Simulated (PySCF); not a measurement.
**Shieldings and the share of exact exchange**

Molecule: SMILES [CH3][GaH2-][AsH3+], CH8AsGa.

Structure with atom numbers: `[CH3:1][GaH2-:2][AsH3+:3]`. Each H is labelled by its parent atom.

GIAO shieldings (ppm, equivalent atoms averaged) in PySCF on the PBE0-D3(BJ)/def2-SVP geometry, basis pcSseg-2, gas phase, non-relativistic:

| functional | exact exchange (%) | σ(C1) | σ(Ga2) | σ(As3) |
| --- | --- | --- | --- | --- |
| BLYP | 0 | 182.5 | 1377.4 | 1689.3 |
| BP86 | 0 | 187.1 | 1388.0 | 1720.8 |
| PBE | 0 | 187.9 | 1399.9 | 1735.1 |
| PBE0 | 25 | 194.0 | 1473.5 | 1777.4 |
| mPW1PW91 | 25 | 193.0 | 1467.7 | 1765.0 |
| BHandHLYP | 50 | 194.6 | 1522.1 | 1778.6 |
| HF | 100 | 203.2 | 1654.4 | 1854.0 |

Question: Fit each shielding as a line in the percentage of exact exchange.

Answer: σ(C1) = 186.9 + 0.17 x (rms 2.2 ppm); σ(Ga2) = 1393.4 + 2.65 x (rms 9.4 ppm); σ(As3) = 1721.3 + 1.35 x (rms 16.6 ppm). The functionals also differ in their semilocal parts, which the line can't hold; Hartree–Fock has no correlation at all.

Question: What does the line predict for B3LYP (20 %), and what does the run give?

Answer: σ(C1): 190.3 predicted, 188.0 computed; σ(Ga2): 1446.4 predicted, 1437.0 computed; σ(As3): 1748.3 predicted, 1727.1 computed ppm.

Time and hardware: 8 timed runs behind this (inputs of 11 atoms) took 23 to 48 s of wall time each (median 33 s), on one thread of AMD EPYC 7R43. For example: HF/pcSseg-2 NMR shielding, 23 s; PBE/pcSseg-2 NMR shielding, 48 s. The times give a sense of scale, and aren't a controlled comparison. The hosts were shared with other jobs, which can slow a run.
